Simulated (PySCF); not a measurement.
Magnetic shielding above rings: a mixed set.

NICS is the negative of the GIAO shielding at a point without a nucleus: at the ring centre (0) and 1 Å above and below it (1); zz is the component along the ring normal. Level: GIAO PBE0/pcSseg-1 (PySCF, non-relativistic, gas phase) on the GFN2-xTB geometries, one conformer each. Atom numbers follow the mapped SMILES.

Task: Order these rings by mean NICS(1)zz, lowest (most negative) first (ppm).
A. ring C4–C5–C6–C7–C8–C9 in `[CH2:1]=[CH:2][P-:3][c:4]1[cH:5][cH:6][cH:7][cH:8][c:9]1[CH3:10]` (charge -1)
B. ring Si4–Si7–O8–Si9 in `[CH2:1]=[C:2]([F:3])[Si:4]1([CH:5]=[O:6])[SiH2:7][O:8][SiH2:9]1`
C. ring Si5–O6–C7–C8–C9–O10 in `[CH3:1][C:2](=[O:3])[O:4][SiH:5]1[O:6][CH2:7][CH2:8][CH2:9][O:10]1`
D. ring C5–C6–C7–C8–C9–C10 in `[CH3:1][P@H+:2]1[CH:3]=[CH:4][c:5]2[cH:6][cH:7][cH:8][cH:9][c:10]21` (charge +1)
E. ring C2–C3–C4–C5–C6–C7 in `[PH2:1][c:2]1[cH:3][cH:4][cH:5][cH:6][c:7]1[PH2:8]`
F. ring C3–C4–C5–C6–P7 in `[CH3:1][CH2:2][C:3]1=[CH:4][CH:5]=[CH:6][P@H:7]1=[S:8]`
G. ring C4–C5–C6–N7–O8 in `[CH3:1][CH2:2][CH2:3][c:4]1[cH:5][cH:6][n:7][o:8]1`

Result: G (-27.7), E (-26.6), D (-24.8), A (-19.0), F (0.0), C (3.0), B (4.1).

```
                        SMILES                                                      ring  NICS(0)  NICS(1)  NICS(1)zz  HOMA  rms pucker (Å)  ring atoms with four or more neighbours
                    CCCc1ccno1   5-membered ring with N and O; formal bonds all aromatic    -11.5    -11.0      -27.7  0.63            0.00                                        0
                    Pc1ccccc1P          6-membered carbocycle; formal bonds all aromatic     -7.7    -10.8      -26.6  0.99            0.01                                        0
          C[P@H+]1C=Cc2ccccc21          6-membered carbocycle; formal bonds all aromatic     -7.1    -10.2      -24.8  0.97            0.00                                        0
              C=C[P-]c1ccccc1C          6-membered carbocycle; formal bonds all aromatic     -5.0     -8.2      -19.0  0.94            0.01                                        0
             CCC1=CC=C[P@H]1=S   5-membered ring with P; formal bonds 2 double, 3 single     -0.2     -2.8        0.0     –            0.01                                        1
           CC(=O)O[SiH]1OCCCO1  6-membered ring with 2 O and Si; formal bonds all single     -1.8     -1.0        3.0     –            0.20                                        4
C=C(F)[Si]1(C=O)[SiH2]O[SiH2]1  4-membered ring with O and 3 Si; formal bonds all single      0.8     -0.1        4.1     –            0.01                                        3
```

NICS(0) gives another order. The isotropic NICS(1) gives the same order. Over the 4 rings with a HOMA value its correlation coefficient with NICS(1)zz is 0.43. HOMA uses Krygowski's 1993 parameters; it is left out where a ring has a four-coordinate atom, a triple bond, no multiple bond or a kind of bond without parameters. NICS(1) and NICS(1)zz are means over the two faces.

Timing: 7 timed runs behind this (PBE0/pcSseg-1 NMR shielding; inputs of 16 to 20 atoms) took 29 s to 3.1 min of wall time each (median 63 s), on one thread of Arm Neoverse N1 or Arm Neoverse V1 (where recorded). Some hosts were shared, so the times are rough.
